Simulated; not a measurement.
Stepwise reaction of `OB(O)S` with methanol, as a gas-phase model of exchange steps in deposition or etching. ΔE in kJ/mol.

Computed with an electronic-structure code on PBE0-D4/def2-TZVP structures; ΔE is electronic, products minus reactants. CCSD(T)/CBS adds triple-zeta CCSD(T) − MP2 to the extrapolated MP2 energy (def2 sets, frozen cores). This one scheme is used for every species. Functionals use def2-TZVPP. B3LYP here is the variant with VWN-RPA as its local correlation; programs differ in this. One conformer a species, not always the lowest.

```csv
step,reaction,PBE-D4,B3LYP-D4,ωB97M-V,CCSD(T)/CBS
2,`COB(O)S` + CH₃OH → `COB(S)OC` + H₂O,-2.2,-4.1,-3.1,-7.3
```

(1) Give the row of step 1, `OB(O)S` + CH₃OH → `COB(O)S` + H₂O. (An estimate is asked.)

(2) By hand: ΔE of the 2 steps together at CCSD(T)/CBS.

## Answers

(1) Computed: 
```csv
step,reaction,PBE-D4,B3LYP-D4,ωB97M-V,CCSD(T)/CBS
1,`OB(O)S` + CH₃OH → `COB(O)S` + H₂O,-9.7,-10.8,-10.3,-14.1
```

(2) (-14.1) + (-7.3) = -21.4 kJ/mol, or -10.7 kJ/mol a step.

In ΔE each step is higher than the one before. All are downhill at CCSD(T)/CBS. PBE-D4 differs from CCSD(T)/CBS by 4.4 to 5.1 kJ/mol a step. Isolated molecules leave out the surface, adducts and barriers. Largest T1 diagnostic: 0.012.

Wall times of runs on species here (3 to 13 atoms): PBE0-D4/def2-TZVPP single point (5 runs), 0.2 to 4.3 s each on 2 threads, plus one NVIDIA H100 GPU for one of the runs; PBE0-D4/def2-TZVP vibrational analysis (3 runs), 0.8 to 88 s each on 2 threads. The processor was AMD EPYC 7R13 (where recorded). Some hosts and some GPUs were shared, and the program was a development build.
